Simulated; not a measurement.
`N=C(F)O[SiH3]` + H₂O → `N=C(O)F` + silanol at 600 K and 1 bar (formal hydrolysis of a C–O bond).

Program: an electronic-structure code. Geometries: PBE0-D4/def2-TZVP. ΔE: electronic, gas phase. CCSD(T)/CBS adds triple-zeta CCSD(T) − MP2 to the extrapolated MP2 energy (def2 sets, frozen cores). This one scheme is used for every species. Each species was taken in one conformer, which may not be the lowest.

| species | CCSD(T)/CBS energy (Eh) | H − E (kJ/mol) | S (J/(mol·K)) |
| --- | --- | --- | --- |
| `N=C(F)O[SiH3]` | -559.21604 | 195.8 | 412.5 |
| H₂O | -76.37941 | 76.8 | 212.8 |
| `N=C(O)F` | -268.91127 | 137.2 | 319.9 |
| `O[SiH3]` | -366.69042 | 135.7 | 307.9 |

H − E and S are ideal-gas, rigid-rotor, harmonic terms from PBE0-D4/def2-TZVP, for one conformer and one mirror image of each species. 1 Eh = 2625.50 kJ/mol, R = 8.31446 J/(mol·K).

Problem. By hand: ΔE, ΔH, ΔS and ΔG.

Solution. ΔE = (-268.91127) + (-366.69042) − (-559.21604) − (-76.37941) = -0.00624 Eh = -16.4 kJ/mol. Δ(H − E) = 137.2 + 135.7 − 195.8 − 76.8 = 0.3, so ΔH = -16.1 kJ/mol. ΔS = 319.9 + 307.9 − 412.5 − 212.8 = 2.5 J/(mol·K). ΔG = -16.1 − 600 × (2.5)/1000 = -17.6 kJ/mol.

Problem. By hand: the equilibrium constant, and the temperature at which ΔG would vanish if ΔH and ΔS stayed fixed.

Solution. log₁₀ K = −ΔG/(RT ln 10) = 1.5. ΔH and −TΔS have one sign here, so there is no such temperature. One of them is within its doubt of zero, so this could turn.

The number of gas molecules stays the same, so ΔS is small and ΔH decides. A doubt of 5 kJ/mol in ΔE shifts log₁₀ K by 0.4 here. Other conformers and mirror images would add mixing entropy, several J/(mol·K) or more a flexible species. Modes under 60 cm⁻¹, often nearly free rotors, make the harmonic entropy too high. These are equilibria of isolated gas molecules and say nothing of rates. Largest T1 diagnostic: 0.013 (customary marks: 0.02 for closed shells, 0.045 for open ones).

Wall-clock times of runs on species here (3 to 9 atoms): PBE0-D4/def2-TZVP relaxation (4 runs), 0.8 to 96 s each; PBE0-D4/def2-TZVP vibrational analysis (4 runs), 0.8 s to 3.4 min each. They ran on 2 threads of Arm Neoverse V2 or Intel Xeon Platinum 8488C (where recorded). Some hosts were shared, so the times are rough. The program was a development build.
